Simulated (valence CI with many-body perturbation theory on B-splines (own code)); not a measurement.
## Rf⁺: electric-dipole lines

Calculated by relativistic CI+MBPT: three valence electrons over a frozen Dirac-Fock core [Rn] 5f14, radial functions for each j: 9 s, 9 p, 10 d, 8 f, 5 g, 3 h, 1 i, with the one-electron correlation potential Σ1, the two-electron term Σ2, the three-electron term Σ3, Breit, model QED; selected CI, second order for the rest, scaled by the run's own slope (own B-spline code, finite nucleus).

With an open or low-lying d shell, typical errors are a few hundred cm⁻¹, and configurations can be misplaced against each other by 1,000 to 3,000.

Lines 51 to 100 of 225 in falling wavelength, among levels below 64117 cm⁻¹, chosen from the strongest by gf and those to the six lowest levels. Wavelengths and rates use the calculated energies, so an error of 400 cm⁻¹ moves a line at 4228 Å by 1.7 % and its rate by three times that or more. Electric multipoles are in the length gauge, E1 and E2 with the static RPA response of the core. Weak lines are less certain than strong ones. Lines between different terms over intervals too small for the method are left out, as are lines whose strength nearly cancels. Where a level lies close to another of its J and parity, the split of strength between their lines is uncertain. The highest levels of a list are the least certain.

Names give the largest LS component (configuration and term), which can be under half, so a name can repeat, a term be missing and a line seem to break the LS rules; names also repeat where a configuration has a term twice. Letters in brackets count levels of one name in rising energy.

| λ vac (Å) | Upper | Lower | A (s⁻¹) | S (a.u.) with core polarisation | S without |
| --- | --- | --- | --- | --- | --- |
| 4228 | 6d²7p ²D°_5/2 | 6d²7s ²P_3/2 | 1.25e+07 | 2.79e+00 | 3.39e+00 |
| 4224 | 6d²7p ⁴G°_5/2 | 6d²7s ²F_5/2 | 8.79e+06 | 1.96e+00 | 2.52e+00 |
| 4221 | 6d7s7p ²P°_3/2 | 6d³ ⁴F_3/2 | 5.76e+06 | 8.55e-01 | 1.02e+00 |
| 4200 | 6d7s7p ⁴P°_1/2 | 6d²7s ⁴P_3/2 | 4.62e+07 | 3.38e+00 | 3.85e+00 |
| 4193 | 6d7s7p ²F°_5/2 [a] | 6d²7s ⁴F_7/2 | 8.34e+06 | 1.82e+00 | 2.20e+00 |
| 4193 | 7s7p² ⁴P_1/2 | 7s²7p ²P°_3/2 [b] | 6.38e+07 | 4.64e+00 | 5.70e+00 |
| 4191 | 6d7s7p ⁴P°_3/2 | 6d²7s ⁴P_5/2 | 2.78e+07 | 4.04e+00 | 4.67e+00 |
| 4175 | 7s²7p ²P°_3/2 [b] | 6d²7s ⁴F_5/2 | 2.51e+07 | 3.61e+00 | 4.49e+00 |
| 4164 | 6d²7p ²D°_5/2 | 6d²7s ²F_7/2 | 1.32e+07 | 2.82e+00 | 3.18e+00 |
| 4162 | 6d7s7p ²D°_3/2 [c] | 6d²7s ²D_5/2 | 7.33e+06 | 1.04e+00 | 1.21e+00 |
| 4127 | 6d7s7p ²F°_7/2 [a] | 6d²7s ²D_5/2 | 7.56e+06 | 2.10e+00 | 2.34e+00 |
| 4122 | 6d7s7p ⁴D°_7/2 | 6d²7s ⁴P_5/2 | 3.60e+06 | 9.96e-01 | 1.14e+00 |
| 4115 | 6d²7p ⁴D°_1/2 [b] | 6d³ ⁴F_3/2 | 2.06e+07 | 1.41e+00 | 1.80e+00 |
| 4056 | 6d²7s ²S_1/2 | 7s²7p ²P°_1/2 | 1.23e+05 | 8.08e-03 | 2.01e-02 |
| 4040 | 6d²7p ⁴D°_3/2 | 6d³ ⁴F_3/2 | 5.45e+06 | 7.09e-01 | 9.04e-01 |
| 4023 | 6d7s7p ²F°_7/2 [b] | 6d²7s ²F_7/2 | 5.53e+06 | 1.42e+00 | 1.65e+00 |
| 4020 | 6d7s7p ⁴F°_7/2 | 6d²7s ⁴F_5/2 | 2.25e+06 | 5.78e-01 | 7.40e-01 |
| 4013 | 6d²7p ⁴F°_3/2 | 6d²7s ²P_3/2 | 1.19e+07 | 1.52e+00 | 1.76e+00 |
| 3975 | 6d7s7p ⁴P°_5/2 [b] | 6d²7s ²G_7/2 | 9.22e+06 | 1.71e+00 | 1.93e+00 |
| 3951 | 6d7s7p ⁴F°_5/2 | 6d7s² ²D_5/2 | 5.45e+06 | 9.96e-01 | 1.30e+00 |
| 3950 | 6d7s7p ²P°_1/2 [a] | 6d²7s ²P_1/2 | 1.60e+07 | 9.74e-01 | 1.07e+00 |
| 3939 | 6d7s7p ⁴P°_5/2 [a] | 6d²7s ⁴F_3/2 | 1.37e+05 | 2.48e-02 | 3.34e-02 |
| 3916 | 6d7s7p ²F°_7/2 [a] | 6d²7s ²G_9/2 | 7.79e+07 | 1.85e+01 | 2.15e+01 |
| 3884 | 6d7s7p ²F°_5/2 [b] | 6d²7s ²G_7/2 | 2.54e+07 | 4.40e+00 | 4.98e+00 |
| 3853 | 7s²7p ²P°_3/2 [b] | 6d²7s ⁴F_3/2 | 8.23e+06 | 9.29e-01 | 1.19e+00 |
| 3847 | 6d7s7p ⁴D°_7/2 | 6d²7s ⁴F_9/2 | 6.74e+07 | 1.52e+01 | 1.79e+01 |
| 3830 | 6d7s7p ⁴P°_3/2 | 6d²7s ⁴P_1/2 | 9.18e+06 | 1.02e+00 | 1.22e+00 |
| 3739 | 7s7p² ⁴P_1/2 | 6d7s7p ⁴D°_1/2 | 7.42e+07 | 3.83e+00 | 5.07e+00 |
| 3728 | 6d²7p ⁴F°_3/2 | 6d²7s ²D_5/2 | 6.43e+06 | 6.58e-01 | 7.82e-01 |
| 3723 | 7s²7p ²P°_3/2 [a] | 6d7s² ²D_5/2 | 3.01e+07 | 3.07e+00 | 3.66e+00 |
| 3702 | 6d²7p ⁴G°_9/2 | 6d²7s ²F_7/2 | 5.80e+06 | 1.45e+00 | 1.86e+00 |
| 3649 | 6d7s7p ²F°_5/2 [a] | 6d²7s ⁴F_5/2 | 3.33e+06 | 4.80e-01 | 6.04e-01 |
| 3636 | 6d7s7p ⁴D°_5/2 | 6d²7s ⁴F_7/2 | 5.20e+07 | 7.40e+00 | 8.65e+00 |
| 3627 | 6d7s7p ²D°_3/2 [a] | 6d²7s ⁴F_5/2 | 5.20e+06 | 4.90e-01 | 5.61e-01 |
| 3624 | 6d7s7p ²F°_7/2 [a] | 6d²7s ²G_7/2 | 5.30e+06 | 9.96e-01 | 1.20e+00 |
| 3621 | 6d7s7p ⁴P°_5/2 [b] | 6d²7s ²F_5/2 | 1.29e+07 | 1.82e+00 | 2.14e+00 |
| 3616 | 6d7s7p ²P°_1/2 [a] | 6d²7s ²D_3/2 | 1.92e+07 | 8.99e-01 | 1.02e+00 |
| 3589 | 6d7s7p ²P°_1/2 [b] | 6d²7s ²P_3/2 | 7.96e+07 | 3.63e+00 | 4.27e+00 |
| 3548 | 6d²7p ⁴G°_7/2 | 6d²7s ²F_5/2 | 5.29e+06 | 9.33e-01 | 1.24e+00 |
| 3493 | 6d7s7p ²D°_5/2 | 6d²7s ²F_7/2 | 4.59e+07 | 5.79e+00 | 6.70e+00 |
| 3473 | 6d7s7p ⁴F°_3/2 | 6d7s² ²D_3/2 | 1.82e+07 | 1.50e+00 | 1.98e+00 |
| 3458 | 6d²7p ²D°_5/2 | 6d²7s ²G_7/2 | 2.17e+07 | 2.65e+00 | 3.36e+00 |
| 3401 | 6d7s7p ²F°_5/2 [a] | 6d²7s ⁴F_3/2 | 6.78e+06 | 7.89e-01 | 1.02e+00 |
| 3391 | 6d7s7p ²D°_3/2 [c] | 6d²7s ²D_3/2 | 6.37e+06 | 4.90e-01 | 6.11e-01 |
| 3382 | 6d7s7p ²D°_3/2 [a] | 6d²7s ⁴F_3/2 | 2.03e+06 | 1.55e-01 | 1.97e-01 |
| 3379 | 6d7s7p ⁴D°_7/2 | 6d²7s ⁴F_7/2 | 3.84e+05 | 5.84e-02 | 5.02e-02 |
| 3378 | 6d7s7p ²P°_3/2 | 6d²7s ²D_5/2 | 3.27e+07 | 2.49e+00 | 2.73e+00 |
| 3361 | 6d7s7p ²F°_7/2 [b] | 6d²7s ²G_7/2 | 4.74e+06 | 7.11e-01 | 9.66e-01 |
| 3359 | 6d³ ⁴P_3/2 | 7s²7p ²P°_1/2 | 3.04e+05 | 2.28e-02 | 2.77e-02 |
| 3351 | 6d7s7p ⁴F°_9/2 | 6d²7s ⁴F_9/2 | 4.06e+07 | 7.55e+00 | 8.98e+00 |

Cost: the run behind this took 3.7 min of wall time on one thread of Intel Xeon at 2.3 GHz. The host was shared with other jobs.
